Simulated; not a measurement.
Reactions of CH9BN2Si, SMILES `NBC(N)[SiH3]`.

Gas-phase electronic energies from the program, PBE0-D4/def2-TZVP geometries. CCSD(T)/CBS adds triple-zeta CCSD(T) − MP2 to the extrapolated MP2 energy (def2 sets, frozen cores). This one scheme is used for every species. Each species was taken in one conformer, which may not be the lowest.

(1) Order these by ΔE at CCSD(T)/CBS, lowest first. (Best estimate.)
A. `NBC(N)[SiH3]` + `CN[SiH2]O` → `CN([SiH3])[SiH2]O` + `NBCN`
B. `NBC(N)[SiH3]` + H–F → `NC(F)[SiH3]` + `BN`
C. `NBC(N)[SiH3]` + `NCCO` → `OCCN[SiH3]` + `NBCN`
D. `NBC(N)[SiH3]` + `N=CO` → `N=COBN` + `NC[SiH3]`
E. `NBC(N)[SiH3]` + `[CH3][AlH2]` → `[CH3][AlH][BH]N` + `NC[SiH3]`
F. `NBC(N)[SiH3]` + `O[SiH3]` → `NBO[SiH3]` + `NC[SiH3]`
G. `NBC(N)[SiH3]` + `NC=O` → `NBNC=O` + `NC[SiH3]`

Largest T1 diagnostic: 0.016, for `NC=O`.

Answers

(1) F (-112.8 kJ/mol), D (-96.2 kJ/mol), G (-72.7 kJ/mol), A (-50.8 kJ/mol), C (-42.7 kJ/mol), E (+40.5 kJ/mol), B (+63.9 kJ/mol).

Wall-clock times of runs on species here: PBE0-D4/def2-TZVP vibrational analysis (16 runs), 1.2 s to 4.9 min each. They ran on 2 to 4 threads of various AMD EPYC, Arm Neoverse and Intel Xeon processors (where recorded). Some shared hosts; development build.
